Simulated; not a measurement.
Problem. These are the eigenvalues of the occupied orbitals of an atom or ion with whole-number occupations (eV). All-electron calculation, Dirac Kohn-Sham, PBE, spin-unpolarised, spherical densities, finite nucleus; Fermi nuclear charge, rms radius of each element as measured or else 0.836 A^(1/3) + 0.57 fm. Program: a radial shooting solver on a logarithmic mesh with Libxc functionals.

orbital  eigenvalue
1s1/2     -135113.4
2s1/2     -25865.01
2p1/2     -25031.83
2p3/2     -19766.03
3s1/2     -6663.119
3p1/2     -6274.515
3p3/2     -5041.210
3d3/2     -4426.026
3d5/2     -4185.399
4s1/2     -1762.505
4p1/2     -1582.253
4p3/2     -1250.589
4d3/2     -964.5467
4d5/2     -905.0107
4f5/2     -528.1805
4f7/2     -511.8646
5s1/2     -405.7928
5p1/2     -332.2005
5p3/2     -247.9717
5d3/2     -139.9369
5d5/2     -127.4184
6s1/2      -62.4091
6p1/2      -40.7852
6p3/2      -27.8733
5f5/2      -11.4711
5f7/2       -9.8519
7s1/2       -9.3472

Which element is it, and in what charge state? The configuration may be excited. Open shells, if any, are shared by 2j + 1.

Solution. Z = 98, californium, charge +1: Cf+ in [Rn] 5f10 7s1. The list shows which subshells hold electrons but not how many an open one holds; the 1s level, -4965.3 hartree, gives Z - s = 99.7 by -(Z - s)^2/2, which with screening and relativity narrows Z to a few neighbours, and the depths of the outer levels then fix element, charge and occupations together.

The calculation behind this took 0.29 s of wall time on one thread (processor not recorded).
